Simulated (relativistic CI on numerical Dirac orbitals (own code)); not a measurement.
# Level scheme of Cn85+

Calculated at this level of theory: Dirac-Coulomb-Breit CI, separate exchange-only KLI orbitals for each configuration, model QED, unscaled Slater integrals (own radial code, finite nucleus).

Configuration list (outside the closed core [Ne]): 3s²3p⁶3d⁹, 3s²3p⁵3d¹⁰, 3s3p⁶3d¹⁰, 3s²3p⁶3d⁸4s, 3s²3p⁶3d⁸4p, 3s²3p⁶3d⁸4d, 3s²3p⁴3d¹⁰4s, 3s²3p⁵3d⁹4s, 3s²3p⁶3d⁸4f, 3s²3p⁶3d⁷4s², 3s²3p⁴3d¹⁰4p, 3s²3p⁵3d⁹4p, 3s²3p⁶3d⁷4s4p, 3s²3p⁴3d¹⁰4d, 3s²3p⁶3d⁷4s4d, 3s²3p⁶3d⁸5s, 3s²3p⁶3d⁷4p², 3s3p⁵3d¹⁰4s, 3s²3p⁵3d⁹4d, 3s²3p⁵3d⁸4s², 3s²3p⁶3d⁸5p, 3s²3p⁵3d⁹4f, 3s²3p⁶3d⁷4p4d, 3s3p⁵3d¹⁰4p, 3s3p⁶3d⁹4s, 3s²3p⁵3d⁸4s4p, 3s²3p⁶3d⁸5d, 3s²3p⁶3d⁸5f, 3s²3p⁶3d⁸5g, 3s²3p⁶3d⁷4d², 3s3p⁵3d¹⁰4d, 3s²3p⁵3d⁸4s4d, 3s²3p⁵3d⁸4p², 3s²3p⁴3d⁹4s², 3s3p⁶3d⁹4p, 3s²3p⁶3d⁸6s. Levels of other configurations are missing.

The lowest level is 3s²3p⁶3d⁹ ²D5/2, with 100 % of that term; Hund's rules for 3s²3p⁶3d⁹ give ²D with J = 5/2, in agreement.

```csv
No.,Configuration,Term,J,E (eV),%,Next component (%),Lifetime (s)
1,3s²3p⁶3d⁹,²D,5/2,0.00,100,,
2,3s²3p⁶3d⁹,²D,3/2,476.87,100,,1.12e-09
3,3s²3p⁵3d¹⁰,²P°,3/2,1155.31,100,,1.01e-13
4,3s²3p⁵3d¹⁰,²P°,1/2,3901.79,100,,4.32e-15
5,3d⁸(3F)4s,⁴F,9/2,4011.12,82,18 ²G,5.60e-11
6,3d⁸(3F)4s,²F,7/2,4017.24,61,21 ⁴F,5.06e-12
7,3d⁸(1D)4s,²D,5/2,4029.09,48,44 ⁴P,1.58e-11
8,3d⁸(1D)4s,²D,3/2,4032.39,49,36 ²P,5.59e-12
9,3d⁸(1S)4s,²S,1/2,4068.08,57,29 ⁴P,8.81e-12
10,3d⁸(3F)4p,⁴D°,7/2,4211.94,44,26 ²F°,6.97e-12
11,3d⁸(3F)4p,²G°,9/2,4213.91,41,25 ⁴G°,8.99e-12
12,3d⁸(1D)4p,²P°,3/2,4228.96,30,29 ²D°,8.98e-12
13,3d⁸(1D)4p,²F°,5/2,4230.04,39,30 ²D°,8.67e-12
14,3d⁸(1S)4p,²P°,1/2,4267.39,67,24 ⁴D°,5.17e-12
15,3s3p⁶3d¹⁰,²S,1/2,4372.85,100,,3.86e-15
16,3d⁸(3F)4s,⁴F,7/2,4488.56,76,23 ²F,1.18e-11
17,3d⁸(3F)4s,⁴F,5/2,4490.58,63,36 ²F,8.94e-12
18,3d⁸(3P)4s,⁴P,5/2,4505.70,49,23 ²F,9.37e-12
19,3d⁸(3P)4s,⁴P,3/2,4507.58,28,27 ²P,9.22e-12
20,3d⁸(1G)4s,²G,9/2,4511.17,82,18 ⁴F,9.72e-12
21,3d⁸(1G)4s,²G,7/2,4513.23,81,16 ²F,7.46e-12
22,3d⁸(3P)4s,⁴P,3/2,4516.59,64,33 ²P,8.67e-12
23,3d⁸(3P)4s,²P,1/2,4520.58,67,33 ⁴P,4.39e-12
24,3d⁸(3F)4p,⁴G°,7/2,4688.42,54,19 ²G°,1.38e-13
25,3d⁸(3F)4p,⁴F°,5/2,4690.68,38,27 ⁴D°,2.74e-14
26,3s²3p⁶3d⁸4p,²D°,3/2,4705.50,26,23 ⁴D°,6.61e-14
27,3d⁸(3P)4p,²D°,5/2,4708.13,29,26 ²F°,1.95e-14
28,3d⁸(1G)4p,²H°,9/2,4710.08,61,29 ²G°,9.10e-12
29,3d⁸(3P)4p,⁴P°,1/2,4714.17,51,28 ⁴D°,9.07e-12
30,3d⁸(1G)4p,²F°,7/2,4715.90,53,33 ²G°,1.21e-14
```

Energies count from the lowest computed level; ° marks odd parity; lifetimes are radiative, by E1, M1, E2, M2 decay to levels of this space only. Percentages are summed over parent terms; the parents shown are those of the largest component, closed shells are left out there.

The mean weight of the leading LS term, summed over parents, in these 30 levels is 61 %, and that of the leading jj configuration (from the same eigenvectors) 100 %, so jj coupling describes them better and the LS labels are nominal.

At this charge energies of transitions that change n are usually good to better than 1 %, and those within a shell (Δn = 0) to a few per cent.

LS names give the leading component of a level, which can be under half, so a name can repeat, a term be missing and a line seem to break the LS rules.

Cost: the run behind this needed 24 s of wall time on one thread (processor not recorded).
